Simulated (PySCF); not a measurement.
## Löwdin shares of the frontier orbitals

Species: C4H9ClSi.
Cartesian coordinates in Å at the GFN2-xTB level; atoms count from 1:
```
atom  x, y, z in Å
Si1    2.1028    0.0551    0.2081
C2     0.2915   -0.4881    0.3960
C3    -0.7199    0.5636    0.8994
C4    -1.6812    0.1195   -0.2026
Cl5   -2.4461    1.4202   -1.1455
C6    -0.5450   -0.6345   -0.8929
H7     2.6515    0.3181    1.5388
H8     2.1374    1.2727   -0.6026
H9     2.8457   -1.0177   -0.4543
H10    0.2148   -1.3964    0.9962
H11   -0.3762    1.5860    0.7547
H12   -1.0818    0.4537    1.9200
H13   -2.4891   -0.5227    0.1488
H14   -0.7748   -1.6463   -1.2219
H15   -0.1341   -0.0752   -1.7310
```

Level of theory: PySCF, TDDFT CAM-B3LYP/def2-SVPD, vertical, gas phase, core orbitals frozen in the response.

Kohn–Sham orbitals with the atoms that hold most of them (Löwdin shares over 4%, at most four atoms; ? is withheld):

```tsv
orbital	ε (eV)	atoms
HOMO-3	-10.69	C2 20%, C3 17%, C6 17%, Si1 12%
HOMO-2	-10.11	Cl5 39%, C2 19%, Si1 11%, H10 5%
HOMO-1	-9.68	Cl5 68%, C4 12%, C6 7%, C3 7%
HOMO	?	?
LUMO	1.08	?
LUMO+1	1.39	Si1 39%, Cl5 18%, H8 9%, H9 8%
LUMO+2	1.54	Cl5 21%, H13 16%, C4 12%, Si1 12%
```

Q: Give the leading atoms of the HOMO.

A: Cl5 (bonded to C) 33%; C2 (bonded to 2 C, Si and H) 17%; C4 (bonded to 2 C, Cl and H) 12%; Si1 (bonded to C and 3 H) 10%. By element: chlorine 33%, carbon 29% or more, silicon 10%.

Q: Which atoms hold the LUMO, and with what shares?

A: Si1 (bonded to C and 3 H) 28%; H10 (bonded to C) 10%; C2 (bonded to 2 C, Si and H) 8%; C3 (bonded to 2 C and 2 H) 6%. By element: silicon 28%, carbon 15% or more, hydrogen 10% or more.

Q: What is the HOMO energy, and the HOMO–LUMO gap?

A: ε(HOMO) = -9.35 eV; the gap is 10.43 eV (0.3835 hartree).

Q: The HOMO–LUMO gap is 10.43 eV. Where does the response calculation put the lowest singlet, and from which orbitals?

A: S1 is at 7.28 eV (f = 0.029), 3.16 eV below the gap, made of HOMO→LUMO+1 (32%), HOMO→LUMO (22%), HOMO→LUMO+4 (18%). Its leading pair isn't HOMO and LUMO; the energies of that pair differ by 10.74 eV. 

Next come S2 at 7.38 eV (f 0.0003), HOMO-1→LUMO+1 (36%), HOMO-1→LUMO+4 (34%), HOMO-1→LUMO (13%); S3 at 7.63 eV (f 0.0053), HOMO→LUMO (60%), HOMO-2→LUMO (13%), HOMO→LUMO+2 (9%); S4 at 7.93 eV (f 0.046), HOMO→LUMO+2 (73%), HOMO-2→LUMO (12%); S5 at 8.12 eV (f 0.051), HOMO-1→LUMO+2 (55%), HOMO-1→LUMO (31%).

One conformer stands for the species.

Without π bonds the low states are Rydberg-like; a valence basis with one diffuse set may place them up to an eV too high.

Timing: the TDDFT CAM-B3LYP/def2-SVPD run behind this (15 atoms in its input) took 74 s on one thread of Arm Neoverse N1, with a peak memory of 0.92 GiB. The host was shared, so the time is rough.
